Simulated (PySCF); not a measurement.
Ionisation energy of Rf⁹⁶⁺ by level of theory

Rf⁹⁶⁺ [He] 2s2 2p4 [2p1/2^2 2p3/2^2, M_J = 2] → Rf⁹⁷⁺ [He] 2s2 2p3 [2p1/2^2 2p3/2^1, M_J = 3/2], as a difference of total energies. Calculation: PySCF 2.14, in an uncontracted even-tempered set (16 s from 110 bohr⁻², ratio 2.4; 14 p from 140 bohr⁻², ratio 2.4; 5 d from 450 bohr⁻², ratio 2.6; 4 f from 680 bohr⁻², ratio 2.6); the two-component X2C-1e Hamiltonian. Correlated levels: nothing frozen; the 26 highest virtual spinors dropped. "Screened" scales the spin-orbit matrix elements by Boettger's factors to mimic the two-electron term; Breit and QED terms are absent.

```json
{"method": "GHF (spin-free)", "ionisation energy (eV)": "35893.4"}
{"method": "GMP2 (spin-free)", "ionisation energy (eV)": "35895.4"}
{"method": "GHF (screened spin-orbit)", "ionisation energy (eV)": "34149.9"}
{"method": "GMP2 (screened spin-orbit)", "ionisation energy (eV)": "34151.0"}
```

For this ion Breit and QED terms and the two-electron picture change, all absent here, outweigh the correlation shift from GHF to GMP2.

The spin-free rows relax to the high-spin LS determinant and lack the spin-orbit shift.

The labels give the starting determinants; with spin-orbit coupling the two ends relaxed to ⟨J²⟩ = 6.00, ⟨L²⟩ = 3.41, ⟨S²⟩ = 1.43 and ⟨J²⟩ = 3.75, ⟨L²⟩ = 2.69, ⟨S²⟩ = 1.47.

For comparison: 34100 ± 400 eV (theoretical estimate listed by NIST; NIST Atomic Spectra Database, ionization energies).
